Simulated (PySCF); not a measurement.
**Isotropic susceptibility**

Method: PySCF, GIAO HF/pcSseg-1 magnetisability, rotational g tensor and spin-rotation constants, non-relativistic, gas phase. Geometry: GFN2-xTB.

Each molecule in one low-energy conformer.

The calculation is non-relativistic, which matters for the atoms heavier than Zn.

(1) Which molecule gives χ, cgs (10⁻⁶ cm³/mol) = -94.8; magnetisability anisotropy (10⁻³⁰ J/T²) = 320?
A. C[C@@H]1C=C[C@@]1(C)Br
B. C=C1CCC[C@@H]1Br
C. C[C@@H]1C=C[C@]1(C)Br
D. C=C1[C@@H](Br)[C@@H]1CC

Answers

(1) D.

All values:
```csv
molecule,"χ, cgs (10⁻⁶ cm³/mol)",magnetisability anisotropy (10⁻³⁰ J/T²)
C=C1[C@@H](Br)[C@@H]1CC,-94.8,320
C=C1CCC[C@@H]1Br,-90.0,272
C[C@@H]1C=C[C@@]1(C)Br,-88.2,203
C[C@@H]1C=C[C@]1(C)Br,-89.0,165
BrC1=CCCCC1,-88.8,97
Br[C@H]1[C@@H]2CC[C@H]1C2,-94.5,76
```

Time and hardware: 6 timed runs behind this (inputs of 16 atoms) needed 16 to 34 s of wall time each (median 25 s), on one thread of various Arm Neoverse processors. The hosts were shared with other jobs.
